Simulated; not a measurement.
Reactions of `C[SiH2][SiH](F)[SiH3]`.

Computed with an electronic-structure code on PBE0-D4/def2-TZVP structures; ΔE is electronic, products minus reactants. CCSD(T)/CBS adds triple-zeta CCSD(T) − MP2 to the extrapolated MP2 energy (def2 sets, frozen cores). This one scheme is used for every species. Double bonds are as drawn, so ΔE can hold a change between cis and trans. DFT in def2-TZVPP. B3LYP here is the variant with VWN-RPA as its local correlation; programs differ in this. For Br outer-core shells are correlated without core-valence functions, which leaves a few kJ/mol of doubt a bond. Scalar relativity is left out up to krypton. Each species was taken in one conformer, which may not be the lowest. Close contacts that the SMILES don't draw, and that count in the energies: Cl···B 2.17 Å in `C[SiH2]BCCl`.

| reaction | CCSD(T)/CBS(def2) (eV) |
| --- | --- |
| `C[SiH2][SiH](F)[SiH3]` + `Br[SiH2]Br` → `[SiH3][SiH](Br)Br` + `C[SiH2][SiH2]F` | ? |
| `C[SiH2][SiH](F)[SiH3]` + `F/C=C/Br` → `C/C(Br)=C\F` + `F[SiH]([SiH3])[SiH3]` | 0.19 |
| `C[SiH2][SiH](F)[SiH3]` + `BCCl` → `C[SiH2]BCCl` + `F[SiH2][SiH3]` | 0.04 |
| `C[SiH2][SiH](F)[SiH3]` + `C[NH][AlH2]` → `C[SiH2][N](C)[AlH2]` + `F[SiH2][SiH3]` | ? |
| `C[SiH2][SiH](F)[SiH3]` + `[NH2][Al]([NH2])[OH]` → `[NH2][Al]([NH2])[O][SiH3]` + `C[SiH2][SiH2]F` | -1.18 |
| `C[SiH2][SiH](F)[SiH3]` + `N=CCO` → `COCC=N` + `F[SiH]([SiH3])[SiH3]` | 1.04 |

Question: Fill in the missing values. (An estimate is asked.)

Answer: The calculation gave: `C[SiH2][SiH](F)[SiH3]` + `Br[SiH2]Br` → `[SiH3][SiH](Br)Br` + `C[SiH2][SiH2]F`: -0.07 eV; `C[SiH2][SiH](F)[SiH3]` + `C[NH][AlH2]` → `C[SiH2][N](C)[AlH2]` + `F[SiH2][SiH3]`: -0.59 eV.

Largest T1 diagnostic: 0.013, for `F[SiH]([SiH3])[SiH3]`.

Wall times of runs on species here (5 to 15 atoms): PBE0-D4/def2-TZVPP single point (16 runs), 1.4 to 5 s each on 2 to 4 threads, plus one NVIDIA H100 GPU for one of the runs; PBE0-D4/def2-TZVP vibrational analysis (12 runs), 32 s to 3.1 min each on 2 to 4 threads. They ran on various AMD EPYC, Arm Neoverse and Intel Xeon processors (where recorded). Some hosts and some GPUs were shared, and the program was a development build.
